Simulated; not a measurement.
`F[SiH2]O[SiH3]` + HCl → `F[SiH2]Cl` + silanol at 500 K and 1 bar (ligand exchange at the Si–O bond).

Gas-phase electronic energies from the program, PBE0-D4/def2-TZVP geometries. CCSD(T)/CBS adds triple-zeta CCSD(T) − MP2 to the extrapolated MP2 energy (def2 sets, frozen cores). This one scheme is used for every species. Each species was taken in one conformer, which may not be the lowest.

```
         species  CCSD(T)/CBS energy (Eh)  H − E (kJ/mol)  S (J/(mol·K))
`F[SiH2]O[SiH3]`               -756.28164           174.7          408.2
             HCl               -460.38127            32.5          201.9
     `F[SiH2]Cl`               -849.96195            83.3          315.2
       `O[SiH3]`               -366.69042           127.4          292.9
```

H − E and S are ideal-gas, rigid-rotor, harmonic terms from PBE0-D4/def2-TZVP, for one conformer and one mirror image of each species. 1 Eh = 2625.50 kJ/mol, R = 8.31446 J/(mol·K).

Task: By hand: ΔE, ΔH, ΔS and ΔG.

Result: ΔE = (-849.96195) + (-366.69042) − (-756.28164) − (-460.38127) = 0.01054 Eh = 27.7 kJ/mol. Δ(H − E) = 83.3 + 127.4 − 174.7 − 32.5 = 3.5, so ΔH = 31.2 kJ/mol. ΔS = 315.2 + 292.9 − 408.2 − 201.9 = -2.0 J/(mol·K). ΔG = 31.2 − 500 × (-2.0)/1000 = 32.2 kJ/mol.

Task: By hand: the equilibrium constant, and the temperature at which ΔG would vanish if ΔH and ΔS stayed fixed.

Result: log₁₀ K = −ΔG/(RT ln 10) = -3.4. ΔH and −TΔS have one sign here, so there is no such temperature. One of them is within its doubt of zero, so this could turn.

The number of gas molecules stays the same, so ΔS is small and ΔH decides. A doubt of 5 kJ/mol in ΔE shifts log₁₀ K by 0.5 here. Other conformers and mirror images would add mixing entropy, several J/(mol·K) or more a flexible species. Modes under 60 cm⁻¹, often nearly free rotors, make the harmonic entropy too high. These are equilibria of isolated gas molecules and say nothing of rates. Largest T1 diagnostic: 0.011 (customary marks: 0.02 for closed shells, 0.045 for open ones).

Wall times of runs on species here (2 to 9 atoms): PBE0-D4/def2-TZVP relaxation (4 runs), 0.65 to 56 s each; PBE0-D4/def2-TZVP vibrational analysis (4 runs), 1.5 s to 2.1 min each. They ran on 2 threads of AMD EPYC 7R13 (where recorded). Some hosts were shared, so the times are rough. The program was a development build.
